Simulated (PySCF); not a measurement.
C₁₀H₅F₃S, SMILES Fc1ccsc1-c1c(F)cccc1F (GFN2-xTB optimised geometry):

```
19

F     -1.071     2.458     0.000
C      0.177     1.983     0.000
C      1.245     2.902     0.000
C      2.449     2.278     0.000
S      2.293     0.578     0.000
C      0.545     0.653     0.000
C     -0.234    -0.576     0.000
C      0.384    -1.838     0.000
F      1.730    -1.923     0.000
C     -0.300    -3.037     0.000
C     -1.682    -3.037     0.000
C     -2.348    -1.827     0.000
C     -1.638    -0.641     0.000
F     -2.377     0.476     0.000
H      1.091     3.965     0.000
H      3.425     2.720     0.000
H      0.268    -3.953     0.000
H     -2.230    -3.965     0.000
H     -3.425    -1.775     0.000
```

Level of theory: PBE0/def2-SVP in PySCF 2.14.0.

Task: What are the frontier orbital energies and the dipole moment?

Result: HOMO-2 -7.39 eV, HOMO-1 -7.29 eV, HOMO -6.43 eV, LUMO -1.41 eV, LUMO+1 -0.26 eV; dipole moment 1.12 D.

On the same geometry PBE/def2-SVP run with PySCF gives HOMO-2 -6.17 eV, HOMO-1 -6.12 eV, HOMO -5.39 eV, LUMO -2.07 eV, LUMO+1 -1.09 eV; dipole moment 0.94 D.

Meta-Löwdin charges at PBE0/def2-SVP: F1 -0.24, C2 0.26, C3 -0.16, C4 -0.23, S5 0.29, C6 -0.17, C7 -0.06, C8 0.28, F9 -0.25, C10 -0.15, C11 -0.09, C12 -0.15, C13 0.28, F14 -0.24, H15 0.13, H16 0.14, H17 0.13, H18 0.12, H19 0.13.
